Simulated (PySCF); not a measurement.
Unknown compound

Molecular formula: C7H13FOSi. Simulated spectra:

1H NMR (400 MHz, computed): δ 5.69 (d, 1H), 5.12 (s, 2H), 4.74 (m, 2H), 2.43 (m, 2H), 2.01 (m, 1H), 1.61 (br s, 1H), 0.90 (m, 2H), 0.37 (m, 2H).

13C{1H} NMR (computed): δ 160.8 (CH), 142.3 (C), 93.0 (CH2), 45.2 (CH2), 18.9 (CH), 10.0 (CH2).

Computational details: coordinates at the GFN2-xTB level, GIAO PBE0/pcSseg-1 shieldings, in PySCF (gas phase, equivalent nuclei averaged, no relativistic terms, single conformer).

δ = σ(ref) − σ, references computed at the same level: 1H and 13C vs TMS.

Question: Which candidate is it?
A. O[SiH2]/C(=C\C1CC1)CCF
B. C=CC(=O)[Si@@H](F)C(C)(C)C
C. C=C(C)/C=C(\C)O[SiH2]CF
D. C[C@@H]1C[C@]12COC[C@@H](F)[SiH2]2
E. C/C(C(=O)F)=C(\[SiH3])C(C)C
F. CC(C)[C@@H]1C[C@]1([SiH3])C(=O)F

Answer: A. 

1. The formula gives 2 degrees of unsaturation (1 ring in the answer).
2. 6 carbon signals for 7 carbons: some carbons are equivalent by symmetry or fast rotation.
3. Carbon types of the structure: 1 × C, 2 × CH, 4 × CH2, leaving 3 H on heteroatoms.
4. δC 160.8: alkene CH; as expected for a trigonal carbon in a double bond.
5. δC 142.3: fully substituted alkene carbon; an sp2 carbon of a C=C bond.
6. δC 93.0: sp3 CH2 bonded to F; the inductive effect lowers its shielding.
7. δC 45.2: allylic sp3 CH2; a saturated carbon with 2 carbon neighbours and no heteroatom attached.
8. δC 18.9, 10.0: three-membered-ring carbon; carbons of three-membered rings are unusually shielded.

The others: C/C(C(=O)F)=C(\[SiH3])C(C)C would give 4 signals for carbon-bound and other non-exchanging H, not 7; CC(C)[C@@H]1C[C@]1([SiH3])C(=O)F would give 7 carbon signals, not 6; C[C@@H]1C[C@]12COC[C@@H](F)[SiH2]2 would give 7 carbon signals, not 6; C=C(C)/C=C(\C)O[SiH2]CF would give 7 carbon signals, not 6; C=CC(=O)[Si@@H](F)C(C)(C)C would give 5 carbon signals, not 6.

The OH or NH signal is concentration- and solvent-dependent in practice; the value given is the gas-phase one. Splittings by 19F in the carbon and heteronuclear signals aren't shown, as no couplings were computed. Shifts are as computed. Against solution values, carbons near 30 ppm lie about +3 ppm off and those near 130 ppm about +5 ppm. Of 1211 compounds with measured shifts, 218 miss one by over three times the rms of a fit or turn the order of signals round; such compounds aren't used in these exercises. No couplings were computed; multiplicities are counted from neighbouring protons, with m where these are inequivalent, close in shift, in a saturated or five-membered ring or joined by F or P, and br s for small geminal =CH2 splittings.

Run times: 6 timed runs behind this (PBE0/pcSseg-1 NMR shielding; inputs of 23 atoms) took 46 s to 3.4 min of wall time each (median 58 s), on one thread of various Arm Neoverse and Intel Xeon processors. The hosts were shared with other jobs, which can slow a run.
